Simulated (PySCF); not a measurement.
The aim was a calculation of C₂H₃O₂ (SMILES CO[C]=O), doublet, at a GFN2-xTB geometry with HF/6-31G** (PySCF).

Input for PySCF:
```python
from pyscf import gto, scf

mol = gto.Mole()
mol.atom = '''
    C    -0.93387820   -0.06541199    0.01318371
    O    -0.95258739   -1.26170140    0.00490787
    O    -0.02803634    0.83430160    0.00637219
    C     1.38446796    0.45047108   -0.01701847
    H     1.94352282    1.38117052   -0.01853930
    H     1.61200272   -0.14253780    0.86761719
    H     1.58592576   -0.12978890   -0.91630983
'''
mol.basis = '6-31g**'
mol.spin = 1
mol.verbose = 4
mol.charge = 1
mol.build()

mf = scf.UHF(mol)
mf.kernel()
mf.analyze()
```

It wrote (shortened):

```
Traceback (most recent call last):
  File "input.py", line 17, in <module>
  File "site-packages/pyscf/gto/mole.py", line 2604, in build
  File "site-packages/pyscf/gto/mole.py", line 2392, in nelec
RuntimeError: Electron number 30 and spin 1 are not consistent
Note mol.spin = 2S = Nalpha - Nbeta, not 2S+1
```

Q: Why isn't this the intended calculation, and what should change?

A: The charge was typed as 1. The program stops before any SCF cycle: `RuntimeError: Electron number 30 and spin 1 are not consistent`. Mend: charge=0.
```diff
 mol.spin = 1
-mol.charge = 1
 mol.build()
```
The mended run converges to -227.15618 Eh.
